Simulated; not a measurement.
A run on `[NH2][Al]1[CH2][O]1` with other settings.

```yaml
crystal:
  periodic: [false, false, false]
  atoms:
    - {symbol: N, position_ang: [-1.127343, 1.633119, -0.335476]}
    - {symbol: Al, position_ang: [-0.186366, 0.196207, -0.131502]}
    - {symbol: C, position_ang: [1.043049, -1.250276, 0.642098]}
    - {symbol: O, position_ang: [0.352968, -1.260877, -0.836652]}
    - {symbol: H, position_ang: [-1.386810, 1.559708, -1.275004]}
    - {symbol: H, position_ang: [-1.033823, 2.442714, 0.027578]}
    - {symbol: H, position_ang: [0.269512, -2.211143, 1.398259]}
    - {symbol: H, position_ang: [2.377079, -1.365989, 0.398187]}
basis:
  gaussian: {orbitals: aug-cc-pVTZ}
hamiltonian: {xc: {name: B2GP-PLYP}}
```

```sh
$ dft run in.yaml --threads 2 --pin off --events-out ev --progress --plain --max-ram 4352MiB
```

Shortened log:

```
Functional definition: B2GP-PLYP
1631 factors; integrals over basis functions are off by at most 9.1e-4 eV
mean field evaluation 1: about -11208.9579 eV, gradient 7.2e1 eV
mean field evaluation 2: about -11209.0630 eV, gradient 7.2e1 eV
mean field evaluation 4: about -11218.3546 eV, gradient 1.3e1 eV
mean field evaluation 8: about -11218.6941 eV, gradient 4.9e-1 eV
mean field evaluation 16: about -11218.6958 eV, gradient 4.1e-4 eV
mean field -11218.69577562 eV, -412.2794654489 hartree, gradient 8.4e-6 eV, S^2 0.000000; 0 other end points of the search recorded, 0 dependent functions left out
8 core orbitals not correlated: weight in the atoms' cores, before any rotation towards them, 1.000 or more for the frozen orbitals, at most 0.000 for the correlated occupied ones
reference -11218.69591576 eV, -412.2794705990 hartree; 11, 11 occupied and 261, 261 virtual orbitals, 1631 factors
second order -22.94643576 eV of doubles, -0.00000000 eV of singles
Total energy: -11226.95663264 eV, -412.5830463448 hartree
```

It took 13 s on 2 threads of an Arm Neoverse V1 on a shared host, with 0.86 GiB of host memory at the peak.
